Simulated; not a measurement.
Ds I, 110 electrons, occupied as [Rn] 5f14 6d9.25 7s0.75 (fractional occupations, a model configuration). Calculated with a radial shooting solver on a logarithmic mesh with Libxc functionals: scalar-relativistic Kohn-Sham, Wu-Cohen GGA, spin-polarised, spherical densities, finite nucleus; open shells are filled with parallel spins first (spin-orbit coupling, left out, can overturn this in heavy ions); Fermi nuclear charge, rms radius 6.05 fm (estimated from 0.836 A^(1/3) + 0.57 fm).

X-ray form factor f0, the Fourier transform of the density (f0(0) = 110):

| sin(theta)/lambda (1/angstrom) | f0 (electrons) |
|---|---|
| 0.05 | 108.591 |
| 0.1 | 104.863 |
| 0.15 | 99.852 |
| 0.2 | 94.443 |
| 0.25 | 89.132 |
| 0.3 | 84.123 |
| 0.4 | 75.183 |
| 0.5 | 67.597 |
| 0.6 | 61.169 |
| 0.8 | 51.043 |
| 1 | 43.620 |
| 1.25 | 36.907 |
| 1.5 | 31.883 |
| 2 | 24.084 |

Cost: the calculation behind this took 0.48 s on one thread (processor not recorded).
